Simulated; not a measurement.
U+, configuration [Rn] 5f3 7s2.

Method: scalar-relativistic Kohn-Sham, PBE, spin-polarised, spherical densities, point nucleus; open shells are filled with parallel spins first (spin-orbit coupling, left out, can overturn this in heavy ions); computed with a radial shooting solver on a logarithmic mesh with Libxc functionals.

Energy parts (hartree):
part                       energy
total                 -27978.9089
kinetic                32951.4833
electron-nucleus      -70845.9443
Hartree                10387.2321
exchange-correlation    -471.6800

Orbitals (lengths in bohr, moments of r in powers of bohr; r(max) is where P^2 peaks; r(90%) holds 90 % of the orbital's charge):
| orbital | occ. | eigenvalue (hartree) | <r> | r(90%) | r(max) | <r^4> |
|---|---|---|---|---|---|---|
| 1s down | 1 | -4267.263 | 0.01363 | 0.0253 | 0.008112 | 1.951e-07 |
| 1s up | 1 | -4267.263 | 0.01363 | 0.0253 | 0.008112 | 1.951e-07 |
| 2s up | 1 | -798.0780 | 0.05726 | 0.0895 | 0.04826 | 0.00002674 |
| 2s down | 1 | -798.0778 | 0.05726 | 0.0895 | 0.04826 | 0.00002674 |
| 2p up | 3 | -662.5832 | 0.05340 | 0.0874 | 0.04127 | 0.00002441 |
| 2p down | 3 | -662.5831 | 0.05340 | 0.0874 | 0.04127 | 0.00002441 |
| 3s up | 1 | -201.7018 | 0.1478 | 0.217 | 0.1366 | 0.0009438 |
| 3s down | 1 | -201.6923 | 0.1478 | 0.217 | 0.1366 | 0.0009437 |
| 3p up | 3 | -164.1105 | 0.1521 | 0.228 | 0.1395 | 0.001128 |
| 3p down | 3 | -164.1006 | 0.1521 | 0.228 | 0.1395 | 0.001128 |
| 3d up | 5 | -131.6223 | 0.1384 | 0.214 | 0.1140 | 0.0008713 |
| 3d down | 5 | -131.6147 | 0.1383 | 0.214 | 0.1140 | 0.0008712 |
| 4s up | 1 | -51.60139 | 0.3201 | 0.458 | 0.3043 | 0.01909 |
| 4s down | 1 | -51.59513 | 0.3201 | 0.458 | 0.3043 | 0.01909 |
| 4p up | 3 | -39.32872 | 0.3449 | 0.498 | 0.3254 | 0.02658 |
| 4p down | 3 | -39.32357 | 0.3449 | 0.498 | 0.3254 | 0.02658 |
| 4d up | 5 | -27.01670 | 0.3580 | 0.529 | 0.3285 | 0.03346 |
| 4d down | 5 | -27.01111 | 0.3580 | 0.529 | 0.3285 | 0.03344 |
| 4f up | 7 | -13.96802 | 0.3546 | 0.550 | 0.2855 | 0.03877 |
| 4f down | 7 | -13.95896 | 0.3546 | 0.549 | 0.2856 | 0.03869 |
| 5s up | 1 | -11.68296 | 0.6674 | 0.942 | 0.6331 | 0.3470 |
| 5s down | 1 | -11.65119 | 0.6665 | 0.940 | 0.6327 | 0.3450 |
| 5p up | 3 | -7.90109 | 0.7521 | 1.07 | 0.7041 | 0.5750 |
| 5p down | 3 | -7.85770 | 0.7507 | 1.07 | 0.7033 | 0.5708 |
| 5d up | 5 | -3.93071 | 0.8845 | 1.29 | 0.7972 | 1.194 |
| 5d down | 5 | -3.87438 | 0.8824 | 1.28 | 0.7955 | 1.185 |
| 6s up | 1 | -2.05857 | 1.466 | 2.08 | 1.348 | 8.222 |
| 6s down | 1 | -1.99553 | 1.473 | 2.09 | 1.350 | 8.416 |
| 6p up | 3 | -1.14338 | 1.799 | 2.59 | 1.607 | 19.63 |
| 6p down | 3 | -1.09401 | 1.818 | 2.62 | 1.615 | 20.63 |
| 5f up | 3 | -0.41679 | 1.444 | 2.34 | 1.062 | 14.70 |
| 7s up | 1 | -0.36915 | 3.664 | 5.25 | 3.275 | 327.9 |
| 7s down | 1 | -0.35820 | 3.727 | 5.34 | 3.329 | 351.2 |
| 5f down | 0 | -0.35728 | 1.482 | 2.43 | 1.060 | 17.84 |

The highest occupied level is 7s down at -9.747 eV. The density falls to 0.001 e/bohr^3 at r = 4.98 bohr. Spin moment in Bohr magnetons: 3.

Run time: the calculation behind this needed 0.5 s (wall time) on one thread (processor not recorded).
